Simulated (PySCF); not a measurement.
**Simulated characterisation data**

PySCF calculation with geometry: PBE0-D3(BJ)/def2-SVP, NMR shieldings at PBE0/pcSseg-1/GIAO and J couplings at B3LYP/pcJ-1 (spin–dipole term left out of most H,H and C,H couplings); relativity neglected, gas phase, equivalent nuclei averaged, one computed conformer.

δ = σ(ref) − σ, references computed at the same level: ¹H (σ = 31.27 ppm), ¹³C (σ = 184.41 ppm) vs TMS. Multiplet labels drop J under 1 Hz and among equivalent protons, and merge close values. Unscaled 3J(H,H) run several per cent high. Shifts are as computed. Against solution values, carbons near 30 ppm lie about +2 ppm off and those near 130 ppm about +5 ppm. Of 1211 compounds with measured shifts, 218 miss one by over three times the rms of a fit or turn the order of signals round; such compounds aren't used in these exercises.

Compound 1 (C10H14O). ¹H NMR (500 MHz, computed): δ 2.13 (m, 2H), 1.92 (m, 4H), 1.88 (m, 4H), 1.82 (m, 2H), 1.64 (m, 2H). ¹³C{¹H} NMR (computed): δ 218.7 (C), 49.2 (CH), 41.8 (CH2), 39.4 (CH2), 30.0 (CH). Structure: `InChI=1S/C10H14O/c11-10-8-2-6-1-7(4-8)5-9(10)3-6/h6-9H,1-5H2/t6-,7+,8-,9+`.

Compound 2 (C10H14O). ¹H NMR (500 MHz, computed): δ 9.48 (s, 1H), 6.53 (m, 1H), 2.80 (td, J = 6.2, 1.2 Hz, 1H), 2.60 (m, 1H), 2.52 (m, 1H), 2.43 (dt, J = 10.2, 6.4 Hz, 1H), 1.81 (m, 1H), 1.33 (s, 3H), 0.87 (d, J = 10.2 Hz, 1H), 0.71 (s, 3H). ¹³C{¹H} NMR (computed): δ 192.1 (CH), 159.9 (C), 155.5 (CH), 41.5 (CH), 37.8 (CH), 37.1 (C), 36.2 (CH2), 32.3 (CH2), 26.8 (CH3), 21.6 (CH3). Structure: `CC1(C)[C@@H]2CC=C(C=O)[C@H]1C2`.

Wall time of the runs with 25 atoms in the input: PBE0/pcSseg-1 NMR shielding (2 runs), 22 to 64 s each; B3LYP/pcJ-1 indirect spin-spin coupling (2 runs), 63 s to 3.6 min each. They ran on 1 to 2 threads of AMD EPYC 9R45 or Intel Xeon Platinum 8488C. Each time covers all that its run computed. The hosts were shared with other jobs, which can slow a run.
